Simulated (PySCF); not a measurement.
Species: C7H11FSi.
Numbering: `[CH3:1][CH2:2][Si@H:3]1[CH:4]=[CH:5][CH:6]=[C:7]1[CH2:8][F:9]`

NICS is the negative of the GIAO shielding at a point without a nucleus: at the ring centre (0) and 1 Å above and below it (1); zz is the component along the ring normal. Level: GIAO PBE0/pcSseg-1 (PySCF, non-relativistic, gas phase) on the GFN2-xTB geometry, one conformer.

Ring bond lengths (Å), with Mayer bond orders in brackets: Si3–C4 1.888 (0.87), C4–C5 1.339 (1.84), C5–C6 1.453 (1.09), C6–C7 1.339 (1.79), C7–Si3 1.897 (0.78).

Question: Give the NICS values of each ring in ppm.

Answer: 
| ring | type | NICS(0) | NICS(1), two faces | NICS(1)zz, two faces | rms pucker (Å) | centre to ring atoms, mean (Å) |
| --- | --- | --- | --- | --- | --- | --- |
| Si3–C4–C5–C6–C7 | 5-membered ring with Si; formal bonds 2 double, 3 single | 1.3 | -1.4 / -1.4 | 2.6 / 2.1 | 0.00 | 1.34 |

Question: What can be read from them?

Answer: 
- Si3–C4–C5–C6–C7: mean NICS(1)zz 2.3 ppm, near zero. Si3 has four or more neighbours, so the value isn't read as a sign of a π ring current.

Question: What is the mean of the two in-plane components of NICS at the second NICS(1) probe listed for ring Si3–C4–C5–C6–C7, 1 Å off the ring?

Answer: The isotropic value is a third of the trace: (3 × -1.4 − (2.1))/2 = -3.1 ppm.

Question: List the ring angles and the Hirshfeld charges of the ring atoms.

Answer: 
- Si3–C4–C5–C6–C7: Si3 88.6° (+0.354 e), C4 109.3° (-0.153 e), C5 116.7° (-0.045 e), C6 116.1° (-0.054 e), C7 109.4° (-0.096 e); sum 540.0° against 540° for a flat convex ring.

The values belong to the conformer `[CH3:1][CH2:2][Si@H:3]1[CH:4]=[CH:5][CH:6]=[C:7]1[CH2:8][F:9]`: C1–C2–Si3–C4 75°, C6–C7–C8–F9 -178°.

Timing: the PBE0/pcSseg-1 NMR shielding run behind this (20 atoms in its input) took 69 s (wall time) on one thread of Arm Neoverse N1, with a peak memory of 0.97 GiB. The host was shared, so the time is rough.
